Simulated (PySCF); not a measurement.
Match each property card to its molecule.

Structures:
1. `C[C@@H]1CC[C@@H](F)[S@@]1=O`
2. `C#C[C@@H]1CCCN1`
3. `C[Si@@H](P)C#CCN`
4. `[BH3-]OC`
5. `O=C=N[Si](Cl)(Cl)Cl`

Card P (geometry PBE0-D3(BJ)/def2-SVP):
* Rotational constants A, B, C: 1.309, 0.805, 0.804 GHz
* Static isotropic polarisability (B3LYP/def2-SVPD): 85.4 au
* Lowest singlet excitation (TDDFT B3LYP/def2-SVPD): 7.05 eV (176 nm, f = 0.000)
* Lowest triplet excitation (Tamm–Dancoff) (TDA B3LYP/def2-SVPD): 6.46 eV
* Core binding energies (ΔSCF SCAN, pcX-2 on the ionised atom, pcseg-1 elsewhere, spin-free X2C, 2p3/2 from a spin–orbit splitting computed afterwards within the 2p shell): Si2p3/2 110.3, Cl2p3/2 206.8 (×3), C1s 295.9, N1s 406.4, O1s 540.2, Si1s 1850.6, Cl1s 2829.4 (×3) eV
* HOMO energy (B3LYP/def2-SVPD): -9.19 eV
* Isotropic shieldings of nuclei other than C and H, by class (GIAO KT2/pcSseg-1): 201 (1 N), 182 (1 O), 397 (1 Si), 751 (3 Cl) ppm

Card Q (geometry GFN2-xTB):
* Rotational constants A, B, C: 4.551, 2.231, 2.058 GHz
* Static isotropic polarisability (wB97X-D/def2-SVPD): 73.3 au
* Lowest singlet excitation (TDDFT wB97X-D/def2-SVPD): 6.43 eV (193 nm, f = 0.014)
* Strongest line among the 8 lowest singlet transitions (TDDFT wB97X-D/def2-SVPD): S5 at 7.30 eV (170 nm, f = 0.032)
* HOMO energy (wB97X-D/def2-SVPD): -8.51 eV

Card R (geometry GFN2-xTB):
- Rotational constants A, B, C: 2.611, 1.545, 1.166 GHz
- Static isotropic polarisability (wB97X-D/def2-SVPD): 80.9 au
- HOMO energy (wB97X-D/def2-SVPD): -8.72 eV
- Lowest singlet excitation (TDDFT wB97X-D/def2-SVPD): 5.51 eV (225 nm, f = 0.024)
- Strongest line among the 8 lowest singlet transitions (TDDFT wB97X-D/def2-SVPD): S5 at 7.11 eV (174 nm, f = 0.050)
- Lowest triplet excitation (Tamm–Dancoff) (TDA wB97X-D/def2-SVPD): 4.81 eV

Card S (geometry GFN2-xTB):
- Rotational constants A, B, C: 2.715, 0.720, 0.604 GHz
- Static isotropic polarisability (wB97X-D/def2-SVPD): 112.5 au
- Point group: C1
- Isotropic shieldings of nuclei other than C and H, by class (GIAO PBE0/pcSseg-1): 222 (1 N), 395 (1 Si), 592 (1 P) ppm
- Dipole moment (wB97X-D/def2-SVPD): 0.65 D

Card T (geometry PBE0-D3(BJ)/def2-SVP):
- Rotational constants A, B, C: 37.047, 9.660, 8.630 GHz
- Isotropic shieldings of nuclei other than C and H, by class (GIAO CAM-B3LYP/pcSseg-2): 112 (1 B), 335 (1 O) ppm
- HOMO energy (CAM-B3LYP/pcSseg-2): -2.48 eV
- Largest of the computed one-bond spin–spin couplings (means over like bonds) (B3LYP/pcJ-1): 13C–1H +134.2 (×3), 11B–1H +96.1 (×3), 17O–13C +24.7, 17O–11B +2.9 Hz

All species are isolated and taken at one optimised geometry, non-relativistic unless stated. Electronic properties by PySCF. NMR classes are plain means over equivalent atoms (diastereotopic ones count apart unless rotation or inversion swaps them), as if these changed places fast.

Task: Which card belongs to which structure?

Result: P = 5, Q = 2, R = 1, S = 3, T = 4. What ties each card to its structure:
- 1 (card R), C5H9FOS, monoisotopic mass 136.0 u, 8 heavy atoms: an asymmetric top with C = 1.166 GHz; polarisability 80.9 au for 72 electrons.
- 2 (card Q), C6H9N, monoisotopic mass 95.1 u, 7 heavy atoms: an asymmetric top with C = 2.058 GHz; polarisability 73.3 au for 52 electrons.
- 3 (card S), C4H10NPSi, monoisotopic mass 131.0 u, 7 heavy atoms: an asymmetric top with C = 0.604 GHz, the lowest such constant on the cards; polarisability 112.5 au for 70 electrons; dipole 0.65 D.
- 4 (card T), [CH6BO]-, monoisotopic mass 45.1 u, 3 heavy atoms: a HOMO at -2.48 eV for the only species of charge -1; an asymmetric top with C = 8.630 GHz, the highest such constant on the cards.
- 5 (card P), CCl3NOSi, monoisotopic mass 174.9 u, 7 heavy atoms: core lines of C, Cl, N, O and Si; a nearly prolate symmetric top with C = 0.804 GHz; polarisability 85.4 au for 86 electrons.

Time and hardware: 11 timed runs behind this (inputs of 7 to 17 atoms) took 6.2 to 93 s of wall time each (median 47 s), on one thread of various AMD EPYC, Arm Neoverse and Intel Xeon processors (where recorded). For example: B3LYP/pcJ-1 indirect spin-spin coupling (9 atoms), 9.3 s; CAM-B3LYP/pcSseg-2 NMR shielding (9 atoms), 14 s; PBE0-D3(BJ)/def2-SVP geometry optimisation (2 runs, 7 to 9 atoms), 6.2 to 60 s each; PBE0/pcSseg-1 NMR shielding (17 atoms), 47 s; TDDFT B3LYP/def2-SVPD (7 atoms), 53 s; TDDFT wB97X-D/def2-SVPD (3 runs, 16 to 17 atoms), 36 to 93 s each. Each time covers all that its run computed. Some hosts were shared with other jobs, which can slow a run.
